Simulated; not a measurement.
Total energies of CoF(CO)4 (CoC4O4F) from the program at PBE-D4/def2-TZVP, gas phase (1 Eh = 27.2114 eV = 2625.5 kJ/mol). The reference geometry is relaxed at r2SCAN-D4/def2-SVP.

```xyz
10

Co    0.0692   -0.0062   -0.0157
F     1.8763   -0.1643   -0.4262
C    -1.6392    0.1432    0.3724
O    -2.7517    0.2405    0.6252
C     0.6930    0.8658    1.4568
O     1.2254    1.3858    2.3227
C     0.1174   -1.8269   -0.0413
O     0.2981   -2.9531   -0.0914
C     0.0010    0.8902   -1.5999
O     0.1105    1.4249   -2.6027
```

```json
{"state": "charge 0 singlet", "geometry": "reference", "energy (Eh)": "-1935.50295"}
{"state": "charge 1 doublet", "geometry": "reference", "energy (Eh)": "-1935.16057"}
{"state": "charge 0 triplet", "geometry": "relaxed at r2SCAN-D4/def2-SVP", "energy (Eh)": "-1935.46837"}
{"state": "free Co atom (quartet)", "geometry": "–", "energy (Eh)": "-1382.48419"}
{"state": "free F atom (doublet)", "geometry": "–", "energy (Eh)": "-99.66912"}
{"state": "free C atom (triplet)", "geometry": "–", "energy (Eh)": "-37.79597"}
{"state": "free O atom (triplet)", "geometry": "–", "energy (Eh)": "-75.00967"}
```

Problem. Work out the vertical ionisation energy to the doublet.

Solution. E(charge 1 doublet) − E(charge 0 singlet) = -1935.16057 − (-1935.50295) = 0.34238 Eh = 9.32 eV. For comparison, −ε of the highest occupied level is 6.43 eV at this level, 2.89 eV less.

Problem. Which of the charge 0 states is lowest, and how far above it are the others?

Solution. The singlet. triplet: -1935.46837 − (-1935.50295) = 0.03458 Eh = 90.8 kJ/mol.

Problem. What is the binding energy per atom against free atoms?

Solution. Atoms: 1 × (-1382.48419) + 1 × (-99.66912) + 4 × (-37.79597) + 4 × (-75.00967) = -1933.37587 Eh. Binding: -1933.37587 − (-1935.50295) = 2.12708 Eh = 57.88 eV, or 5.79 eV for each of 10 atoms (no zero-point energy, no counterpoise term).

Cost: 3 timed runs behind this (PBE-D4/def2-TZVP single point; inputs of 10 atoms) needed 3.6 to 19 s of wall time each, on 4 threads of Arm Neoverse V2. Launch command: `dft run in.yaml --threads 4 --pin off --events-out ev --progress --plain --max-ram 4787MiB`. The hosts were shared, so the times are rough. The program was a development build.
